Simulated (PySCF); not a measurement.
Species: C3H6Si.
InChI=1S/C3H6Si/c1-2-3-4/h1H,3H2,4H3

Computed with MP2 and CCSD/aug-cc-pVDZ in PySCF, restricted Hartree–Fock reference, 8 core orbitals frozen, non-relativistic, gas phase, PBE0-D3(BJ)/def2-SVP geometry.

E(HF) = -405.97006 Eh.

Task: How large is the problem?

Result: 150 basis functions and 38 electrons; 8 orbitals frozen, which leaves o = 11 correlated occupied and v = 131 virtual orbitals. That is o·v = 1441 singles and o·v(o·v + 1)/2 = 1038961 distinct closed-shell doubles amplitudes before symmetry; the costliest CCSD step grows as o²v⁴ = 3.6 × 10^10.

Task: What are the MP2 and CCSD correlation energies?

Result: MP2 -0.5164 Eh and CCSD -0.5631 Eh, which gives totals of -406.48651 and -406.53320 Eh. That is 0.697 eV for each correlated electron at CCSD (1479 kJ/mol in all, 0.139 % of the total energy); MP2 gives 91.7 % of the CCSD value.

Task: What is the T1 diagnostic?

Result: 0.0114, below the customary warning level of 0.02. It is the norm of the spatial-orbital singles amplitudes over the root of the number of correlated electrons, so the norm is 0.053.

Task: How does correlation change the dipole moment?

Result: HF gives 0.67 D and CCSD (unrelaxed density) 0.59 D, a change of -0.08 D; the two vectors are 6° apart.

No triples correction and no basis-set extrapolation were made.

The job also held the EOM ionisation roots. On Arm Neoverse V1, one thread, no GPU, shared host, this took 3.8 min wall.
